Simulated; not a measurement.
Results of a calculation; reference values are marked as such.
Ra II, configuration [Rn] 7s1. Level of theory: non-relativistic Kohn-Sham, exchange-only PBE, spin-polarised, spherical densities, point nucleus; open shells are filled with parallel spins first (spin-orbit coupling, left out, can overturn this in heavy ions); relativity is left out, which matters for an element this heavy (a radial shooting solver on a logarithmic mesh with Libxc functionals).

Unscreened Slater integrals over Kohn-Sham orbitals (cm^-1). They are taken over the spin-up orbitals.

integral,value
"F0(7s,7s)",40978
"F0(7s,6p)",50328
"G1(7s,6p)",3861.7
"F0(7s,6s)",51055
"G0(7s,6s)",2167.7
"F0(7s,5d)",53416
"G2(7s,5d)",1487.1
"F0(6p,6p)",91841
"F2(6p,6p)",50166
"F0(6p,6s)",97569
"G1(6p,6s)",66358
"F0(6p,5d)",113170
"F2(6p,5d)",35258
"G1(6p,5d)",9733.1
"G3(6p,5d)",9459.9
"F0(6s,6s)",104860
"F0(6s,5d)",126430
"G2(6s,5d)",14996
"F0(5d,5d)",200330
"F2(5d,5d)",106410
"F4(5d,5d)",72283

Run time: the calculation behind this needed 0.44 s on one thread (processor not recorded).
